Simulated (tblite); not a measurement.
C₈H₁₁ClO.
Z-matrix (Å and degrees, GFN2-xTB geometry), rows numbered from 1:
```
C 
C   1  1.3234
C   2  1.4685  1  123.00
C   3  1.4892  2  121.81  1  -151.38
C   4  1.5183  3   61.84  2  -111.47
C   5  1.5171  3  115.86  4   109.34
C   6  1.5277  5  112.89  3    67.67
C   5  1.4666  3  116.22  4  -102.15
O   8  1.1907  5  127.62  3    38.73
Cl  8  1.7769  5  114.66  3  -142.62
H   1  1.0756  2  121.72  3   179.54
H   1  1.0783  2  121.89  3     0.03
H   2  1.0798  1  120.64  3  -179.90
H   3  1.0844  2  113.52  1    -4.05
H   4  1.0801  3  117.45  5   107.06
H   4  1.0792  3  119.07  5  -107.38
H   6  1.0922  5  108.35  3   -52.92
H   6  1.0912  5  109.56  3  -170.09
H   7  1.0874  6  110.80  5   -58.02
H   7  1.0871  6  109.86  5  -177.81
H   7  1.0857  6  110.99  5    62.35
```

All values are computed: GFN2-xTB (tblite) harmonic vibrations without scaling, gas phase. Against measured fundamentals such values can be off by several per cent, at times by over 20. One conformer, not necessarily the lowest.

Harmonic wavenumbers (cm⁻¹): 36.8, 71.2, 109.0, 138.5, 175.5, 195.7, 228.3, 268.6, 313.5, 345.4, 369.5, 445.3, 454.4, 460.0, 621.7, 632.7, 683.5, 792.4, 825.0, 839.2, 891.5, 896.0, 931.5, 953.9, 1010.3, 1017.6, 1027.7, 1066.9, 1070.5, 1099.8, 1120.0, 1199.0, 1238.7, 1242.7, 1279.4, 1309.5, 1332.4, 1373.4, 1416.9, 1419.3, 1451.7, 1479.7, 1496.3, 1501.0, 1695.9, 1786.7, 2976.4, 2993.6, 3033.7, 3040.4, 3045.1, 3065.6, 3086.4, 3089.8, 3099.1, 3105.4, 3137.8.

A = 1494, B = 876.3, C = 730.9 MHz; mass 158.050 u (most abundant isotopes); point group C1, symmetry number 1.

Q: Zero-point energy?

A: ½Σν̃ = 36994 cm⁻¹ = 442.55 kJ/mol.

Q: Give the ideal-gas entropy at 298.15 K and 1 bar in the rigid-rotor, harmonic-oscillator model (classical rotation).

A: Translation 172.00, rotation 126.35, vibration 136.97: S = 435.3 J/(mol K).

Q: And Cp and H(298.15 K) − H(0)?

A: Cp = 177.16 J/(mol K), of which vibrations give 143.90 (their classical limit is 57 R = 473.9); H(298.15 K) − H(0) = 31.55 kJ/mol without the zero-point energy, 21.64 from vibrations.

Q: Blend soft modes into free rotors: weight 1/[1 + (100 cm⁻¹/ν̃)⁴] for the oscillator and the rest for a rotor with moment μB/(μ + B), μ = h/(8π²ν), B = 10⁻⁴⁴ kg m². What vibrational entropy results?

A: 126.33 J/(mol K) in place of 136.97, which changes −T·S at 298.15 K by +3.17 kJ/mol.

Q: How do the functions run with temperature in this model?

A: 
```csv
T (K),S (J/(mol K)),Cp (J/(mol K)),H − H(0) (kJ/mol),G − H(0) (kJ/mol),ln q(vib)
100,301.6,84.0,5.66,-24.49,1.95
200,374.5,130.9,16.45,-58.45,4.86
300,436.4,178.0,31.88,-99.05,7.80
500,548.5,263.9,76.48,-197.75,13.62
800,692.1,346.4,169.16,-384.55,21.98
1000,773.5,381.8,242.17,-531.28,27.18
```

q(vib) and H(0) count from the zero-point level.

Hindered rotation and anharmonicity are outside this model. Other conformers, if any are populated, would add a mixing term that is left out. The structure is chiral; the term R ln 2 for an equal mix with its mirror image is left out.
